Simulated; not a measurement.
def2 core potentials replace the inner electrons of Sn.

Method: the program with PBE-D3(BJ)/def2-SVP. No frequencies were computed at this level.

Input:
```yaml
crystal:
  periodic: [false, false, false]
  atoms:
    - { symbol: Sn, position_ang: [1.410861, 1.394684, 1.405259] }
    - { symbol: Sn, position_ang: [1.394873, -1.399985, -1.418642] }
    - { symbol: Sn, position_ang: [-1.406802, 1.416545, -1.395067] }
    - { symbol: Sn, position_ang: [-1.405722, -1.408147, 1.398835] }
    - { symbol: S, position_ang: [2.82906, -0.006623, -0.009972] }
    - { symbol: S, position_ang: [0.002175, 2.830958, 0.015094] }
    - { symbol: S, position_ang: [0.012044, -0.018421, 2.827637] }
    - { symbol: S, position_ang: [-2.83148, 0.010949, 0.009154] }
    - { symbol: S, position_ang: [-0.014471, -2.829739, -0.023136] }
    - { symbol: S, position_ang: [-0.005831, 0.018514, -2.833087] }
    - { symbol: C, position_ang: [2.690148, 2.653802, 2.677319] }
    - { symbol: H, position_ang: [2.639806, 2.27423, 3.689662] }
    - { symbol: H, position_ang: [2.31927, 3.669533, 2.630764] }
    - { symbol: H, position_ang: [3.702346, 2.59843, 2.297997] }
    - { symbol: C, position_ang: [2.665322, -2.668917, -2.687884] }
    - { symbol: H, position_ang: [2.092868, -3.541329, -2.975085] }
    - { symbol: H, position_ang: [3.536454, -2.955563, -2.113062] }
    - { symbol: H, position_ang: [2.95418, -2.096838, -3.559978] }
    - { symbol: C, position_ang: [-2.680225, 2.695804, -2.65334] }
    - { symbol: H, position_ang: [-3.714372, 2.464315, -2.433131] }
    - { symbol: H, position_ang: [-2.453087, 2.483891, -3.690152] }
    - { symbol: H, position_ang: [-2.46074, 3.728984, -2.416969] }
    - { symbol: C, position_ang: [-2.673205, -2.680923, 2.668663] }
    - { symbol: H, position_ang: [-2.617527, -3.694294, 2.292709] }
    - { symbol: H, position_ang: [-3.688057, -2.308512, 2.615735] }
    - { symbol: H, position_ang: [-2.298694, -2.628004, 3.682757] }
basis:
  gaussian: { orbitals: def2-svp }
hamiltonian:
  xc: pbe
  dispersion: d3bj
relax:
  max_steps: 150
  f_tol: 0.02
scf:
  lower_state_search: "off"
```

Output:

```
Functional definition: PBE
these checks for a lower state are left out or cut short: stability, starts, cluster_reference, orbital_swaps, neighbouring_geometries, increment
3722 factors; their error is unknown
mean field evaluation 1: about -92601.6971 eV, gradient 1.1e2 eV
mean field evaluation 2: about -92527.6829 eV, gradient 1.8e2 eV
mean field evaluation 4: about -92633.7845 eV, gradient 1.3e1 eV
mean field evaluation 8: about -92634.2430 eV, gradient 1.9e-1 eV
mean field evaluation 16: about -92634.0880 eV, gradient 4.6e-4 eV
mean field -92634.08796634 eV, -3404.2399431231 hartree, gradient 1.9e-6 eV, S^2 0.000000; 0 other end points of the search recorded, 0 dependent functions left out
reference -92634.08804114 eV, -3404.2399458719 hartree; 110, 110 occupied and 218, 218 virtual orbitals, 3722 factors
relax step   1: F+E_penalty+E_count = -92635.48771155 eV  Δ(F+E_penalty+E_count) = +0.000e0 eV  max|allowed force component| = 7.578e-1 eV/Å  Δτ_max = 0.0000 Å  (21 SCF iters, accepted)
these checks for a lower state are left out or cut short: stability, starts, cluster_reference, orbital_swaps, neighbouring_geometries, increment
3722 factors; their error is unknown
mean field evaluation 32: about -92634.0338 eV, gradient 7.2e-7 eV
mean field -92634.03384574 eV, -3404.2379542275 hartree, gradient 7.2e-7 eV, S^2 0.000000; 0 other end points of the search recorded, 0 dependent functions left out
reference -92634.03391642 eV, -3404.2379568251 hartree; 110, 110 occupied and 218, 218 virtual orbitals, 3722 factors
relax step   2: F+E_penalty+E_count = -92635.46298651 eV  Δ(F+E_penalty+E_count) = +2.473e-2 eV  max|allowed force component| = 6.741e-1 eV/Å  Δτ_max = 0.1928 Å  (26 SCF iters, rejected (line search))
these checks for a lower state are left out or cut short: stability, starts, cluster_reference, orbital_swaps, neighbouring_geometries, increment
3722 factors; their error is unknown
mean field -92634.36321926 eV, -3404.2500584811 hartree, gradient 2.7e-6 eV, S^2 0.000000; 0 other end points of the search recorded, 0 dependent functions left out
reference -92634.36329241 eV, -3404.2500611694 hartree; 110, 110 occupied and 218, 218 virtual orbitals, 3722 factors
relax step   3: F+E_penalty+E_count = -92635.77581335 eV  Δ(F+E_penalty+E_count) = -2.881e-1 eV  max|allowed force component| = 9.978e-2 eV/Å  Δτ_max = 0.0934 Å  (19 SCF iters, accepted)
these checks for a lower state are left out or cut short: stability, starts, cluster_reference, orbital_swaps, neighbouring_geometries, increment
3722 factors; their error is unknown
mean field -92634.36101273 eV, -3404.2499773928 hartree, gradient 5.8e-7 eV, S^2 0.000000; 0 other end points of the search recorded, 0 dependent functions left out
reference -92634.36108565 eV, -3404.2499800724 hartree; 110, 110 occupied and 218, 218 virtual orbitals, 3722 factors
relax step   4: F+E_penalty+E_count = -92635.78057971 eV  Δ(F+E_penalty+E_count) = -4.766e-3 eV  max|allowed force component| = 2.282e-2 eV/Å  Δτ_max = 0.0191 Å  (21 SCF iters, accepted)
these checks for a lower state are left out or cut short: stability, starts, cluster_reference, orbital_swaps, neighbouring_geometries, increment
3722 factors; their error is unknown
mean field -92634.36270039 eV, -3404.2500394133 hartree, gradient 5.8e-7 eV, S^2 0.000000; 0 other end points of the search recorded, 0 dependent functions left out
reference -92634.36277334 eV, -3404.2500420940 hartree; 110, 110 occupied and 218, 218 virtual orbitals, 3722 factors
relax step   5: F+E_penalty+E_count = -92635.78095464 eV  Δ(F+E_penalty+E_count) = -3.749e-4 eV  max|allowed force component| = 4.023e-3 eV/Å  Δτ_max = 0.0127 Å  (21 SCF iters, accepted)
these checks for a lower state are left out or cut short: stability, starts, cluster_reference, orbital_swaps, neighbouring_geometries, increment
3722 factors; their error is unknown
mean field -92634.36359482 eV, -3404.2500722830 hartree, gradient 2.1e-6 eV, S^2 0.000000; 0 other end points of the search recorded, 0 dependent functions left out
reference -92634.36366778 eV, -3404.2500749639 hartree; 110, 110 occupied and 218, 218 virtual orbitals, 3722 factors
relax step   6: F+E_penalty+E_count = -92635.78122860 eV  Δ(F+E_penalty+E_count) = -2.740e-4 eV  max|allowed force component| = 1.337e-2 eV/Å  Δτ_max = 0.0260 Å  (19 SCF iters, accepted)
these checks for a lower state are left out or cut short: stability, starts, cluster_reference, orbital_swaps, neighbouring_geometries, increment
3722 factors; their error is unknown
mean field evaluation 64: about -92634.3640 eV, gradient 2.2e-1 eV
mean field -92634.36414721 eV, -3404.2500925828 hartree, gradient 6.3e-7 eV, S^2 0.000000; 0 other end points of the search recorded, 0 dependent functions left out
reference -92634.36422012 eV, -3404.2500952620 hartree; 110, 110 occupied and 218, 218 virtual orbitals, 3722 factors
relax step   7: F+E_penalty+E_count = -92635.78111868 eV  Δ(F+E_penalty+E_count) = +1.099e-4 eV  max|allowed force component| = 7.667e-2 eV/Å  Δτ_max = 0.0654 Å  (19 SCF iters, rejected (line search))
these checks for a lower state are left out or cut short: stability, starts, cluster_reference, orbital_swaps, neighbouring_geometries, increment
3722 factors; their error is unknown
mean field -92634.36391179 eV, -3404.2500839312 hartree, gradient 5.8e-7 eV, S^2 0.000000; 0 other end points of the search recorded, 0 dependent functions left out
reference -92634.36398471 eV, -3404.2500866111 hartree; 110, 110 occupied and 218, 218 virtual orbitals, 3722 factors
relax step   8: F+E_penalty+E_count = -92635.78161788 eV  Δ(F+E_penalty+E_count) = -3.893e-4 eV  max|allowed force component| = 1.877e-2 eV/Å  Δτ_max = 0.0317 Å  (20 SCF iters, accepted)
these checks for a lower state are left out or cut short: stability, starts, cluster_reference, orbital_swaps, neighbouring_geometries, increment
3722 factors; their error is unknown
mean field -92634.36220633 eV, -3404.2500212567 hartree, gradient 7.8e-7 eV, S^2 0.000000; 0 other end points of the search recorded, 0 dependent functions left out
reference -92634.36227913 eV, -3404.2500239321 hartree; 110, 110 occupied and 218, 218 virtual orbitals, 3722 factors
relax step   9: F+E_penalty+E_count = -92635.77980526 eV  Δ(F+E_penalty+E_count) = +1.813e-3 eV  max|allowed force component| = 1.452e-1 eV/Å  Δτ_max = 0.0978 Å  (19 SCF iters, rejected (line search))
these checks for a lower state are left out or cut short: stability, starts, cluster_reference, orbital_swaps, neighbouring_geometries, increment
3722 factors; their error is unknown
mean field -92634.36422633 eV, -3404.2500954903 hartree, gradient 3.0e-6 eV, S^2 0.000000; 0 other end points of the search recorded, 0 dependent functions left out
reference -92634.36429922 eV, -3404.2500981690 hartree; 110, 110 occupied and 218, 218 virtual orbitals, 3722 factors
relax step  10: F+E_penalty+E_count = -92635.78200755 eV  Δ(F+E_penalty+E_count) = -3.897e-4 eV  max|allowed force component| = 1.761e-2 eV/Å  Δτ_max = 0.0286 Å  (19 SCF iters, accepted)
Total energy: -92635.78208045 eV, -3404.3022006680 hartree
Atom 0 at     1.371939     1.358760     1.366564 Å, force    -0.003557    -0.003554    -0.004362 eV/Å
Atom 1 at     1.359379    -1.362859    -1.370263 Å, force    -0.004147     0.002243     0.004468 eV/Å
Atom 2 at    -1.366181     1.372213    -1.359965 Å, force     0.004681    -0.004443     0.004051 eV/Å
Atom 3 at    -1.364401    -1.367864     1.364646 Å, force     0.003874     0.002315    -0.005029 eV/Å
Atom 4 at     2.874344    -0.005866    -0.005137 Å, force    -0.002282    -0.000116    -0.000260 eV/Å
Atom 5 at     0.005175     2.871488     0.008429 Å, force     0.001289    -0.001687     0.000306 eV/Å
Atom 6 at     0.008554    -0.010418     2.872331 Å, force    -0.001753     0.000943    -0.001590 eV/Å
Atom 7 at    -2.871331     0.005143     0.006286 Å, force     0.001643    -0.000464    -0.000301 eV/Å
Atom 8 at    -0.006222    -2.873912    -0.009398 Å, force     0.001097     0.002798     0.000960 eV/Å
Atom 9 at    -0.004483     0.009115    -2.872711 Å, force    -0.000854    -0.000089     0.001316 eV/Å
Atom 10 at     2.623360     2.601122     2.614987 Å, force     0.010535     0.011453     0.010160 eV/Å
Atom 11 at     2.661389     2.156860     3.627453 Å, force     0.000545     0.006087    -0.017212 eV/Å
Atom 12 at     2.182664     3.615092     2.654940 Å, force     0.006697    -0.017214     0.001184 eV/Å
Atom 13 at     3.636232     2.637988     2.171515 Å, force    -0.017610     0.000222     0.006236 eV/Å
Atom 14 at     2.600239    -2.608107    -2.623552 Å, force     0.009617    -0.009359    -0.009296 eV/Å
Atom 15 at     1.988304    -3.448936    -3.000905 Å, force     0.007956     0.013538     0.005036 eV/Å
Atom 16 at     3.444057    -2.987755    -2.017227 Å, force    -0.012219     0.004629    -0.008326 eV/Å
Atom 17 at     2.975465    -1.996640    -3.465627 Å, force    -0.003827    -0.008569     0.012056 eV/Å
Atom 18 at    -2.614092     2.625493    -2.601993 Å, force    -0.001582     0.000656    -0.002093 eV/Å
Atom 19 at    -3.672716     2.388732    -2.387860 Å, force    -0.000598    -0.000389     0.000422 eV/Å
Atom 20 at    -2.378323     2.414463    -3.661478 Å, force     0.000150     0.000074    -0.000534 eV/Å
Atom 21 at    -2.399136     3.683274    -2.362238 Å, force     0.000860     0.000041     0.001268 eV/Å
Atom 22 at    -2.611640    -2.616387     2.611158 Å, force    -0.010779    -0.009048     0.011228 eV/Å
Atom 23 at    -2.644435    -3.631303     2.172119 Å, force     0.000334     0.017611     0.004998 eV/Å
Atom 24 at    -3.626530    -2.177296     2.644021 Å, force     0.016557    -0.006312     0.001248 eV/Å
Atom 25 at    -2.172417    -2.649056     3.625986 Å, force    -0.006627    -0.001364    -0.015932 eV/Å
Dipole moment:     0.003231    -0.002953    -0.001796 e Å
Checks for a lower state left out: stability, starts, cluster_reference, orbital_swaps, neighbouring_geometries, increment
```

Cost: roughly 6 core-minutes.
